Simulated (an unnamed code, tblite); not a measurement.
Spin states of Ru(dmbd)(CO)3 (C9H10O3Ru), formally d⁸, each relaxed with PBE-D4/def2-SVP in the unnamed code. Electronic energies in the gas phase.

In the def2 sets Ru takes a core potential, while STO-3G treats all electrons; there is no spin–orbit coupling. The xTB rows come from tblite. Correlated methods freeze 12 core orbitals; core or outer-core shells of Ru are correlated, in sets that lack core-valence functions.

Singlet geometry (Cs within 0.1 Å):

```csv
atom,x (Å),y (Å),z (Å)
Ru1,-0.6868,-0.1661,1.0467
C2,1.4825,-0.5696,0.9545
C3,0.9905,-0.3733,-0.3963
C4,1.1488,-1.4372,-1.4523
C5,0.3133,0.8756,-0.6424
C6,-0.2946,1.2247,-1.9768
C7,0.2120,1.7736,0.4928
H8,1.8588,-1.5756,1.1998
H9,2.0688,-1.2411,-2.0449
H10,1.2644,-2.4363,-0.9899
H11,0.2979,-1.4780,-2.1581
H12,0.4740,1.7002,-2.6243
H13,-1.1172,1.9554,-1.8552
H14,-0.6899,0.3441,-2.5173
H15,-0.4356,2.6559,0.3660
H16,2.0216,0.2429,1.4672
H17,1.0921,1.9572,1.1294
C18,-2.4596,0.3806,0.5911
O19,-3.5242,0.7429,0.2982
C20,-0.7352,0.1773,2.9232
O21,-0.7099,0.4147,4.0589
C22,-1.1594,-2.0170,1.0637
O23,-1.4124,-3.1512,1.0658
```

Triplet geometry:

```tsv
atom	x (Å)	y (Å)	z (Å)
Ru1	0.605	1.476	0.278
C2	1.605	-0.317	-0.563
C3	0.389	-1.130	-0.442
C4	0.452	-2.431	0.297
C5	-0.827	-0.499	-0.793
C6	-2.167	-1.078	-0.422
C7	-0.766	0.811	-1.407
H8	2.500	-0.741	-0.075
H9	1.245	-3.082	-0.127
H10	0.732	-2.256	1.363
H11	-0.501	-2.992	0.288
H12	-2.453	-1.878	-1.139
H13	-2.956	-0.304	-0.466
H14	-2.174	-1.528	0.590
H15	-1.723	1.327	-1.584
H16	1.855	0.065	-1.575
H17	-0.017	0.993	-2.200
C18	-0.337	3.132	0.403
O19	-0.923	4.135	0.428
C20	2.262	2.185	0.837
O21	3.291	2.600	1.191
C22	0.059	0.837	1.990
O23	-0.147	0.676	3.128
```

Only these spin states were relaxed. The triplet has other bonds than the singlet, so the gap mixes isomer and spin.

Second-order perturbation terms are unreliable where d shells bring near-degenerate states, and here MP2/def2-SVP lies more than 0.4 eV from the median of the functionals without such a term.

```
           level  triplet − singlet (kcal/mol)  lowest of these                                   remarks
        GFN1-xTB                          47.3          singlet                                         –
        GFN2-xTB                          51.2          singlet                                         –
       HF/STO-3G                          58.8          singlet   spin-contaminated (⟨S²⟩ 2.28) (triplet)
     HF/def2-SVP                          39.8          singlet  test for broken spin undecided (singlet)
 PBE-D4/def2-SVP                          51.6          singlet                                         –
PBE0-D4/def2-SVP                          53.7          singlet                                         –
    MP2/def2-SVP                          82.1          singlet  test for broken spin undecided (singlet)
```

```csv
state,donor atoms,mean metal–ligand distance (Å),range (Å),Mulliken spin on the metal (PBE0)
singlet,7,2.084,1.91–2.22,0
triplet,7,2.224,1.89–2.71,0.68
```

⟨S²⟩ at PBE0-D4/def2-TZVP: singlet 0.00 (pure 0.00).

The xTB methods have no spin-polarisation term.

Cost: timed runs behind this (inputs of 23 atoms), wall time on Arm Neoverse V1. For example: PBE-D4/def2-SVP single point in the unnamed code (2 runs), 6 to 11 s each on 4 threads; PBE0-D4/def2-SVP single point in the unnamed code (2 runs), 11 s each on 4 threads; MP2/def2-SVP single point in the unnamed code (2 runs), 10 to 22 s each on 4 threads; PBE-D4/def2-SVP relaxation in the unnamed code (2 runs), 38 s to 4.9 min each on 4 threads. The times give a sense of scale, and aren't a controlled comparison. The hosts were shared with other jobs. The unnamed code was a development build.
